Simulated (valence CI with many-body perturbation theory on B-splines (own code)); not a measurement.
Values are calculated unless marked as measured or tabulated.
**Ladder of approximations for Rf55+**

Method: relativistic CI+MBPT: three valence electrons over a frozen Dirac-Fock core [Kr] 4d10, a basis of 8 s, 8 p, 9 d, 9 f, 6 g, 3 h, 2 i functions for each j, with the one-electron correlation potential Σ1 (screened to all orders), the two-electron term Σ2, the three-electron term Σ3, Breit, model QED; selected single and double excitations, second order for the rest (own B-spline code, finite nucleus).

The last digits are not significant, and no measured levels were compared; by estimate large intervals hold to a few tenths of a per cent, small ones and those within an open d or f shell to about a per cent. Core correlation moves these levels by up to 9400 cm⁻¹, and in measured spectra 5 to 20 % of such shifts remained as error; rates that hang on mixing are uncertain with them. Only levels of the ground parity were solved; by the run's estimate the other parity begins above the list, which can be wrong where configurations are misplaced. The start configuration was taken from a lighter ion of the sequence.

Each rung adds one term. CI alone is the Dirac-Coulomb CI over the frozen core; QED comes last and gives the full result, which names the levels. Energies are above (4f5/2^3) J=9/2 on the same rung, in cm⁻¹.

Levels are named by their leading jj configuration (3d3/2^4 stands for four electrons in 3d with j = 3/2), which in mixed levels can hold well under half, so a name can repeat and another be missing. Letters in brackets count levels of one name in rising energy.

| Level | CI alone | Σ1 | Σ2 | Σ3 | Breit | QED | Full |
| --- | --- | --- | --- | --- | --- | --- | --- |
| (4f5/2^3) J=3/2 | 72550 | +86 | -4950 | +668 | +3738 | +9 | 72101 |
| (4f5/2^3) J=5/2 | 120174 | +166 | -5471 | +306 | +4004 | +31 | 119210 |
| (4f5/2^2 4f7/2) J=11/2 [a] | 224428 | +1553 | +2315 | +142 | -7529 | +847 | 221756 |
| (4f5/2^2 4f7/2) J=9/2 [a] | 261954 | +1575 | +832 | -193 | -6431 | +838 | 258575 |
| (4f5/2^2 4f7/2) J=13/2 | 292974 | +1671 | +646 | +165 | -11147 | +878 | 285187 |
| (4f5/2^2 4f7/2) J=5/2 [a] | 289271 | +1625 | -1761 | +216 | -3502 | +852 | 286700 |
| (4f5/2^2 4f7/2) J=3/2 [a] | 290373 | +1628 | -1795 | +1153 | -2778 | +853 | 289435 |
| (4f5/2^2 4f7/2) J=7/2 [a] | 293937 | +1631 | -600 | -229 | -5441 | +852 | 290150 |
| (4f5/2^2 4f7/2) J=15/2 | 330344 | +1704 | -1249 | +208 | -13463 | +875 | 318419 |
| (4f5/2^2 4f7/2) J=7/2 [b] | 327590 | +1700 | -3156 | +225 | -3397 | +875 | 323836 |
| (4f5/2^2 4f7/2) J=5/2 [b] | 348178 | +1675 | -5218 | +726 | -2092 | +845 | 344115 |
| (4f5/2^2 4f7/2) J=1/2 | 348688 | +1695 | -5128 | +1188 | -3061 | +855 | 344237 |
| (4f5/2^2 4f7/2) J=3/2 [b] | 349588 | +1683 | -5115 | +924 | -2705 | +850 | 345225 |
| (4f5/2^2 4f7/2) J=11/2 [b] | 356365 | +1712 | -3953 | +906 | -8630 | +864 | 347265 |
| (4f5/2^2 4f7/2) J=9/2 [b] | 384647 | +1825 | -5536 | +270 | -7214 | +913 | 374906 |
| (4f5/2 4f7/2^2) J=13/2 [a] | 478944 | +3096 | +3630 | +153 | -15213 | +1671 | 472281 |
| (4f5/2^2 4f7/2) J=7/2 [c] | 492522 | +2110 | -8395 | +594 | -4094 | +1017 | 483755 |
| (4f5/2 4f7/2^2) J=9/2 [a] | 516241 | +3165 | +1895 | -253 | -12651 | +1690 | 510087 |
| (4f5/2 4f7/2^2) J=15/2 | 531204 | +3214 | +1819 | +274 | -18745 | +1713 | 519478 |
| (4f5/2 4f7/2^2) J=11/2 [a] | 529105 | +3180 | +2153 | -440 | -14425 | +1691 | 521262 |
| (4f5/2 4f7/2^2) J=7/2 [a] | 529416 | +3142 | +578 | -301 | -10816 | +1674 | 523693 |
| (4f5/2 4f7/2^2) J=3/2 [a] | 536687 | +3194 | +301 | +1090 | -9389 | +1694 | 533576 |
| (4f5/2 4f7/2^2) J=5/2 [a] | 560581 | +3235 | +56 | +534 | -10644 | +1705 | 555467 |
| (4f5/2 4f7/2^2) J=9/2 [b] | 565018 | +3198 | -2058 | +434 | -11051 | +1682 | 557222 |
| (4f5/2 4f7/2^2) J=1/2 | 578812 | +3249 | -2023 | +1630 | -9424 | +1702 | 573947 |
| (4f5/2 4f7/2^2) J=11/2 [b] | 585717 | +3287 | -1037 | +419 | -15198 | +1723 | 574910 |
| (4f5/2 4f7/2^2) J=13/2 [b] | 592119 | +3258 | -776 | +1126 | -17289 | +1701 | 580139 |
| (4f5/2 4f7/2^2) J=17/2 | 606363 | +3271 | -1543 | +413 | -21645 | +1707 | 588567 |
| (4f5/2 4f7/2^2) J=3/2 [b] | 602726 | +3285 | -4271 | +914 | -9424 | +1708 | 594939 |
| (4f5/2 4f7/2^2) J=5/2 [b] | 614589 | +3281 | -3340 | +115 | -8582 | +1697 | 607759 |
| (4f5/2 4f7/2^2) J=7/2 [b] | 638088 | +3153 | -7233 | +485 | -8460 | +1609 | 627642 |

The middle columns are the shifts that each term adds.

Task: How does the ionisation energy move along the ladder, and which term matters most?

Result: CI alone 3226.9, + Σ1 3231.0, + Σ2 3238.7, + Σ3 3238.8, + Breit 3237.3, + QED 3237.6 eV. The largest step is Σ2, 7.7 eV.

Time and hardware: the calculation behind this took 2.2 min (wall time) on one thread of Intel Xeon Platinum 8259CL (Skylake/Cascade Lake). The host was shared, so the time is rough.
